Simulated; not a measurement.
The uranium ion U+, configuration [Rn] 5f3 7s2. Calculated with a radial shooting solver on a logarithmic mesh with Libxc functionals: scalar-relativistic Kohn-Sham, Slater X-alpha with alpha = 0.957, spin-polarised, spherical densities, point nucleus; open shells are filled with parallel spins first (spin-orbit coupling, left out, can overturn this in heavy ions).

X-ray form factor f0, the Fourier transform of the density (f0(0) = 91):

sin(theta)/lambda (1/angstrom)  f0 (electrons)
0.05                                    89.635
0.1                                     86.204
0.15                                    81.905
0.2                                     77.471
0.25                                    73.156
0.3                                     69.061
0.4                                     61.770
0.5                                     55.679
0.6                                     50.502
0.8                                     42.073
1                                       35.618
1.25                                    29.401
1.5                                     24.465
2                                       17.711

The calculation behind this took 0.46 s of wall time on one thread (processor not recorded).
